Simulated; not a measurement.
C6H19N3OSn (`C[N](C)[Sn]([OH])([N](C)C)[N](C)C`), one more setting.

```yaml
crystal:
  periodic: [false, false, false]
  atoms:
    - {symbol: C, position_ang: [-1.255743, 2.017576, -1.861492]}
    - {symbol: N, position_ang: [-1.369406, 0.846367, -1.029297]}
    - {symbol: C, position_ang: [-2.560016, 0.823370, -0.217899]}
    - {symbol: Sn, position_ang: [0.285377, -0.106599, -0.420209]}
    - {symbol: O, position_ang: [1.467627, -0.232655, -1.995838]}
    - {symbol: N, position_ang: [1.370999, 0.796704, 1.007399]}
    - {symbol: C, position_ang: [2.789958, 0.535352, 1.071948]}
    - {symbol: C, position_ang: [1.031586, 2.151667, 1.370808]}
    - {symbol: N, position_ang: [-0.354401, -1.873453, 0.283080]}
    - {symbol: C, position_ang: [-1.025341, -2.780354, -0.613899]}
    - {symbol: C, position_ang: [0.384204, -2.536681, 1.328381]}
    - {symbol: H, position_ang: [-1.244297, 2.957076, -1.284673]}
    - {symbol: H, position_ang: [-2.103960, 2.076680, -2.557645]}
    - {symbol: H, position_ang: [-0.342360, 1.977949, -2.459801]}
    - {symbol: H, position_ang: [-2.587618, -0.079407, 0.396773]}
    - {symbol: H, position_ang: [-2.641358, 1.694311, 0.453618]}
    - {symbol: H, position_ang: [-3.456860, 0.822336, -0.853161]}
    - {symbol: H, position_ang: [1.106902, -0.784858, -2.693591]}
    - {symbol: H, position_ang: [3.154069, 0.689341, 2.097058]}
    - {symbol: H, position_ang: [3.381485, 1.185121, 0.408742]}
    - {symbol: H, position_ang: [3.010536, -0.499166, 0.797353]}
    - {symbol: H, position_ang: [-0.045446, 2.318752, 1.287102]}
    - {symbol: H, position_ang: [1.538427, 2.908946, 0.750567]}
    - {symbol: H, position_ang: [1.312501, 2.345576, 2.414978]}
    - {symbol: H, position_ang: [-1.597191, -2.227755, -1.364852]}
    - {symbol: H, position_ang: [-1.737035, -3.407101, -0.058963]}
    - {symbol: H, position_ang: [-0.338108, -3.462430, -1.141531]}
    - {symbol: H, position_ang: [0.854678, -1.801887, 1.985901]}
    - {symbol: H, position_ang: [1.168863, -3.210687, 0.947096]}
    - {symbol: H, position_ang: [-0.293573, -3.144889, 1.943247]}
basis:
  gaussian: {orbitals: STO-3G}
total_charge: 1
magnetization: {spin_polarized: true, initial_magnetization: 1}
hamiltonian: {xc: {name: r2SCAN50}, dispersion: d4}
```

```sh
$ dft run in.yaml --threads 11 --pin off --events-out ev --progress --plain --max-ram 174080MiB --backend cpu
```

Output, abridged:

```
Functional definition: r2SCAN50
1357 factors; integrals over basis functions are off by at most 3.8e-5 eV
mean field evaluation 1: about -175205.8487 eV, gradient 2.1e1 eV
mean field evaluation 2: about -175206.2166 eV, gradient 2.1e1 eV
mean field evaluation 4: about -175209.1918 eV, gradient 1.9e0 eV
mean field evaluation 8: about -175209.2524 eV, gradient 5.6e-1 eV
mean field evaluation 16: about -175209.4369 eV, gradient 5.5e-2 eV
mean field evaluation 32: about -175209.3724 eV, gradient 5.3e-1 eV
mean field -175209.43746883 eV, -6438.8280657572 hartree, gradient 8.4e-6 eV, S^2 0.774202; 4 other end points of the search recorded, 0 dependent functions left out
reference -175209.43747569 eV, -6438.8280660093 hartree; 67, 66 occupied and 29, 30 virtual orbitals, 1357 factors
Total energy: -175209.73794661 eV, -6438.8391081122 hartree
```

Run time 11 s (11 threads of an AMD EPYC 7R13 on a shared host); peak host memory 2 GiB.
